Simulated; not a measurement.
`C[SiH2][O][GeH2][CH3]` + H₂Te → `[CH3][GeH2][TeH]` + `C[SiH2]O`  (ligand exchange at a Ge–O bond)

Computed with an electronic-structure code on PBE0-D4/def2-TZVP structures; ΔE is electronic, products minus reactants. CBS: MP2 limit from def2 TZ/QZ plus the TZ coupled-cluster correction, frozen cores. This one scheme is used for every species. DFT in def2-TZVPP. B3LYP here is the variant with VWN-RPA as its local correlation; programs differ in this. Elements past krypton have def2 core potentials. For Ge, Te outer-core shells are correlated without core-valence functions, which leaves a few kJ/mol of doubt a bond. Scalar relativity is left out up to krypton. One conformer a species, not always the lowest.

Q: Is it downhill or uphill in electronic energy at CCSD(T)/CBS, and by how much? (An estimate is asked.)

A: Computed: Downhill: ΔE = -0.27 eV.

Q: What do these levels give: PBE-D4, PBE0-D4, B3LYP-D4, ωB97X-V, B2PLYP, r2SCAN, PBE0, HF/def2-TZVPP, MP2/def2-TZVPP, CCSD/def2-TZVPP, HF/def2-QZVPP, CCSD/CBS(def2)? (An estimate is asked.)

A: The calculation gave: PBE-D4 -0.35, PBE0-D4 -0.33, B3LYP-D4 -0.23, ωB97X-V -0.19, B2PLYP -0.23, r2SCAN -0.28, PBE0 -0.36, HF/def2-TZVPP -0.12, MP2/def2-TZVPP -0.25, CCSD/def2-TZVPP -0.16, HF/def2-QZVPP -0.11, CCSD/CBS(def2) -0.26 eV.

Largest T1 diagnostic among the species: 0.011.

The D4 term adds +0.03 eV with B3LYP and +0.02 eV with PBE0; it sums over pairs of atoms, weighted by their polarisabilities, and B3LYP, whose exchange is more repulsive, gets the larger term. In def2-TZVPP, CCSD(T) changes the Hartree–Fock value by −0.05 eV (the triples alone add −0.01 eV) and MP2 changes it by −0.13 eV.

Wall-clock times of runs on species here (3 to 15 atoms): PBE0-D4/def2-TZVPP single point (4 runs), 0.25 to 6 s each on 2 to 4 threads, plus one NVIDIA H100 GPU for one of the runs; PBE0-D4/def2-TZVP vibrational analysis (3 runs), 1.5 s to 2.1 min each on 2 to 4 threads. They ran on AMD EPYC 7R13 or Arm Neoverse V1 (where recorded). Some hosts and some GPUs were shared with other jobs. The program was a development build.
